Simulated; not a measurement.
Cost and result for the atomization energy of C$_{2}$H$_{8}$Si$_{2}$ (`CC1[SiH2][SiH2]1`) (12 atoms, 12 bonds).

```xyz
12

C    -0.624    0.764   -1.258
C    -0.183   -0.385   -0.373
Si   -0.511   -0.395    1.502
Si    1.505   -0.388    0.507
H    -0.401    1.731   -0.799
H    -0.116    0.742   -2.227
H    -1.702    0.737   -1.444
H    -0.393   -1.366   -0.807
H    -1.154   -1.602    2.077
H    -1.051    0.869    2.058
H     2.268    0.881    0.420
H     2.360   -1.589    0.343
```

Charge 0, multiplicity 1. Geometry: relaxed with PBE0-D4/def2-TZVP. Program: an electronic-structure code. All runs use 4 threads of an AMD EPYC 7R43 on a shared host. Times are those of one run each, without the atoms' runs, and a repeat can differ threefold. Electronic energies, without spin–orbit coupling; frozen cores. CCSD(T)/CBS adds CCSD(T) − MP2 in def2-TZVPP to the MP2 limit, and its time is that of the two runs behind it. T1 = 0.012. B3LYP takes the VWN-RPA correlation (the form of Gaussian; ORCA's B3LYP/G).

CCSD(T)/CBS is a level of theory with its own doubt, some kJ/mol a heavy atom from the limit and from the frozen cores, so smaller differences don't rank the functionals.

| level | functions | wall time | atomization (kcal/mol) | difference from CCSD(T)/CBS | per bond |
| --- | --- | --- | --- | --- | --- |
| PBE-D4/def2-TZVPP (with forces) | 258 | 2.8 s | 983.4 | 7.1 | 0.6 |
| PBE0-D4/def2-TZVPP | 258 | 3.6 s | 976.9 | 0.6 | 0.1 |
| r2SCAN-D4/def2-TZVPP (with forces) | 258 | 5.5 s | 979.5 | 3.2 | 0.3 |
| B3LYP-D4/def2-TZVPP (with forces) | 258 | 6 s | 975.4 | -0.9 | -0.1 |
| B2PLYP/def2-TZVPP | 258 | 6 s | 963.1 | -13.2 | -1.1 |
| ωB97X-V/def2-TZVPP | 258 | 7.5 s | 982.1 | 5.8 | 0.5 |
| ωB97M-V/def2-TZVPP (with forces) | 258 | 11 s | 978.1 | 1.8 | 0.1 |
| MP2/def2-QZVPP | 494 | 21 s | 968.4 | -7.9 | -0.7 |
| CCSD(T)/def2-TZVPP | 258 | 77 s | 952.9 | -23.4 | -1.9 |
| CCSD(T)/CBS(def2) | – | 98 s | 976.3 | 0.0 | 0.0 |

The D4 term adds +10.1 kcal/mol with B3LYP and +5.3 kcal/mol with PBE0; it sums over pairs of atoms, weighted by their polarisabilities, and B3LYP, whose exchange is more repulsive, gets the larger term. In def2-TZVPP, CCSD(T) changes the Hartree–Fock value by +219.9 kcal/mol (the triples alone add +11.5 kcal/mol) and MP2 changes it by +221.5 kcal/mol; breaking electron pairs costs correlation energy, which Hartree–Fock lacks. From PBE to PBE0 (25 % exact exchange), in def2-TZVPP and without D4, the atomization energy moves by −5.6 kcal/mol: exact exchange takes away binding that semilocal exchange gives to molecules.
